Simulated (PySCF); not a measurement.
Gas-phase reaction: 3 CF3Br + CCl4 ⇌ 3 BrF + 2 CF3 + C2Cl4

Energies from PySCF (xtb for GFN2), thermal terms from the rigid-rotor harmonic-oscillator model, ideal gas at 1 bar. † marks an energy on the PBE0/def2-TZVP geometry and frequencies; other levels use their own. CCSD(T) freezes the core. Open shells (unrestricted): CF3 (multiplicity 2); the rest are closed-shell singlets. GFN2 has no spin-polarisation term. Br: all electrons, no relativistic terms. CCSD(T) isn't extrapolated to the basis-set limit.

ωB97M-V/def2-TZVP† gives ΔH°(298 K) = 945 kJ.

Problem. What do PBE0/def2-QZVP†, GFN2-xTB, CCSD(T)/def2-TZVPP† give?

Solution. PBE0/def2-QZVP†: 898 kJ; GFN2-xTB: 783 kJ; CCSD(T)/def2-TZVPP†: 929 kJ. For scale, ΔH°(298 K) is 945 kJ at this level, 935 kJ at ωB97X-V/def2-TZVP†, and runs from 783 to 1029 kJ over the 20 levels computed.
